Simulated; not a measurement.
Results of a calculation; reference values are marked as such.
Problem. Ionisation of the berkelium ion Bk2+, [Rn] 5f9, to Bk3+, [Rn] 5f8, under several functionals. Scalar-relativistic Kohn-Sham, spin-polarised, spherical densities, finite nucleus; open shells are filled with parallel spins first (spin-orbit coupling, left out, can overturn this in heavy ions); a radial shooting solver on a logarithmic mesh with Libxc functionals. The NIST Atomic Spectra Database gives 21.6 eV (semi-empirical). Rank these functionals by the error of their Delta-SCF ionisation energy: r2SCAN; XLYP; revPBE; exchange-only B88; B86b exchange with PBE correlation; exchange-only PBE.

Solution. From best to worst: r2SCAN 21.800 eV (+0.200); exchange-only B88 21.252 eV (-0.348); exchange-only PBE 21.251 eV (-0.349); XLYP 22.618 eV (+1.018); revPBE 22.642 eV (+1.042); B86b exchange with PBE correlation 22.732 eV (+1.132). Open shells are spherical and high-spin; term and fine-structure splittings are not resolved. Spin-orbit splitting is averaged out at the scalar-relativistic level.

Timing: 12 timed runs behind this took 0.32 to 0.37 s of wall time each (median 0.34 s), on one thread (processor not recorded).
